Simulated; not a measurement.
Results of a calculation; reference values are marked as such.
All-electron atom: the neon ion Ne+ in 1s1.75 2s2 2p5.25 (fractional occupations, a model configuration). Level of theory: non-relativistic Kohn-Sham, LDA (Slater exchange, Perdew-Wang correlation), spin-unpolarised, spherical densities, point nucleus (a radial shooting solver on a logarithmic mesh with Libxc functionals).

Unscreened Slater integrals over Kohn-Sham orbitals (eV).

integral    value
F0(2p,2p)  29.337
F2(2p,2p)  13.126
F0(2p,2s)  28.950
G1(2p,2s)  17.368
F0(2p,1s)  42.342
G1(2p,1s)  5.0728
F0(2s,2s)  28.843
F0(2s,1s)  41.087
G0(2s,1s)  3.0780
F0(1s,1s)  162.46

Derived for the open shells (J is the average intra-shell exchange parameter used in DFT+U). 2p: J = F2/5 = 2.625 eV.

Time and hardware: the calculation behind this needed 0.05 s of wall time on one thread (processor not recorded).
